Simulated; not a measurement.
Question: Lr65+, configuration [Kr] 4d2 (the NIST ground configuration). All-electron calculation, scalar-relativistic Kohn-Sham, SCAN, spin-polarised, spherical densities, finite nucleus; open shells are filled with parallel spins first (spin-orbit coupling, left out, can overturn this in heavy ions); meta-GGA in the generalised Kohn-Sham scheme; Fermi nuclear charge, rms radius 5.95 fm (estimated from 0.836 A^(1/3) + 0.57 fm). Program: a radial shooting solver on a logarithmic mesh with Libxc functionals. Some entries of the table are withheld. Estimate them.

orbital  occ.  eigenvalue (hartree)  <1/r> (bohr^-1)
1s up       1             -5803.125            153.0
1s down     1             -5803.117            153.0
2s up       1             -1255.082            36.21
2s down     1             -1254.959            36.21
2p up       3             -1024.448            28.02
2p down     3             -1024.325            28.02
3s up       1             -431.7619            13.34
3s down     1             -431.6864            13.34
3p up       3             -368.3756            11.10
3p down     3             -368.2871            11.10
3d up       5             -324.3048            10.13
3d down     5             -324.1648            10.13
4s up       1             -204.3374            6.358
4s down     1             -203.8432            6.358
4p up       3             -181.1494              (1)
4p down     3             -180.6651              (2)
4d up       2             -163.4722            5.119

Answer: 
(1) 4p up <1/r> (bohr^-1): 5.542
(2) 4p down <1/r> (bohr^-1): 5.539

The run behind this took 0.21 s of wall time on one thread (processor not recorded).
